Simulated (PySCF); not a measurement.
IK, triplet, at the geometry of the source list (a higher spin typed on purpose: for a closed-shell molecule this is an excited state) (core potentials on I).

PySCF was given this input:
```python
from pyscf import gto, scf, dft

mol = gto.M(
    atom='''
K    -1.058900   -0.752200   -0.902200
I     1.058900    0.752200    0.902200
''',
    basis='def2-svpd',
    ecp={'I': 'def2-svpd'},
    charge=0,
    spin=2,
    verbose=4,
)

mf = dft.UKS(mol)
mf.xc = 'revpbe'
mf = mf.density_fit(auxbasis='def2-universal-jkfit')
mf.kernel()
```

**Question.** What is the computed <S^2> (PySCF with DF-REVPBE/def2-SVPD)?

**Answer.** 2.001

**Question.** Predict the nuclear repulsion energy from DF-REVPBE/def2-SVPD.

**Answer.** 79.4702 Eh

**Question.** Give the HOMO energy at the level DF-REVPBE/def2-SVPD.

**Answer.** -2.26 eV

**Question.** Estimate the Mulliken (on the basis functions themselves) charges in atom order that DF-REVPBE/def2-SVPD returns for this input.

**Answer.** K1 -0.01, I2 0.01

These values belong to the state on which the SCF converged, which isn't shown to be the lowest.
